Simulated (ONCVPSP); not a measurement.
# What the settings do to the ONCV potential of Lr

Base potential:

ONCVPSP 4.0.1 input, shortened (lines: element, Z, core and valence counts, functional; n l f; lmax; l rc ep ncon nbas qcut; lloc lpopt rc5 dvloc0; l nproj debl; icmod fcfact rcfact), PBE, scalar-relativistic:

```
  Lr 103.00   13    6        4      upf
    1    0    2.00
    2    0    2.00
    2    1    6.00
    3    0    2.00
    3    1    6.00
    3    2   10.00
    4    0    2.00
    4    1    6.00
    4    2   10.00
    4    3   14.00
    5    0    2.00
    5    1    6.00
    5    2   10.00
    5    3   14.00
    6    0    2.00
    6    1    6.00
    6    2    1.00
    7    0    1.00
    7    1    1.00
    3
    0    1.80    0.00    4    8    6.40
    1    2.90    0.00    4    9    4.60
    2    3.95    0.00    4    9    4.20
    3    1.30    0.00    4    9   15.80
    4    5    0.85    4.00
    0    2    2.30
    1    2    1.50
    2    1    2.30
    3    2    3.90
    3    2.25    1.65
```

All-electron outer shells of the reference configuration (PBE, scalar-relativistic, ld1.x):

| shell | level (eV) | outermost node (bohr) | outermost maximum (bohr) |
| --- | --- | --- | --- |
| 5p | -321.10 | 0.34 | 0.58 |
| 5d | -159.80 | 0.36 | 0.64 |
| 6s | -72.83 | 0.62 | 1.07 |
| 6p | -31.59 | 0.72 | 1.32 |
| 5f | -13.51 | 0.35 | 0.76 |
| 7s | -6.32 | 1.40 | 2.83 |
| 6d | -2.59 | 0.86 | 2.07 |
| 7p | -1.86 | 1.85 | 4.38 |

Cutoffs, loose and tight: the cutoffs (Ha) at which the residual kinetic energy of the hardest occupied pseudo-wave falls to 1 and 0.1 mHa per electron. They do not see the model core or the augmentation charge, which bear on the density cutoff. Test errors are all-electron minus pseudo excitation energies from the reference, over the configurations 5f14 6s2 6p6 6d0 7s2 7p1; 5f14 6s2 6p6 6d0 7s2 7p0; 5f14 6s2 6p6 6d0 7s1 7p0; 5f14 6s2 6p6 6d0 7s1 7p2. A dash means not determined; rows that change the core or the reference have their own tests.

A true bound ghost makes a file unfit for plane-wave use even where its test errors are small: the radial tests pick states by their node count and pass the ghost by.

| change | outcome | cutoff, loose | cutoff, tight | bound ghosts | GHOST(+) flags above zero | largest test error (meV) |
| --- | --- | --- | --- | --- | --- | --- |
| base | generated | 84 Ha | 95 Ha | s, p, d | none | +28 |
| d: nproj 2 | generated | 84 Ha | 95 Ha | s, p, d | none | +28 |
| core correction Teter function, fcfact 6.9, rcfact 1.65 | generated | 84 Ha | 95 Ha | s, p, d | none | +26 |
| p: qcut 2.7 | generated | 84 Ha | 95 Ha | s, p, d | p | +24 |
| s: rc 1.9 | generated | 84 Ha | 95 Ha | s, p, d | none | +28 |
| reference 5f14 6s2 6p6 6d0.5 7s1.5 7p1 | generated | 84 Ha | 95 Ha | s, p, d | none | +195 |

Cost: 6 timed runs behind this needed 9.5 to 11 s of wall time each (median 10 s), on one thread (processor not recorded).
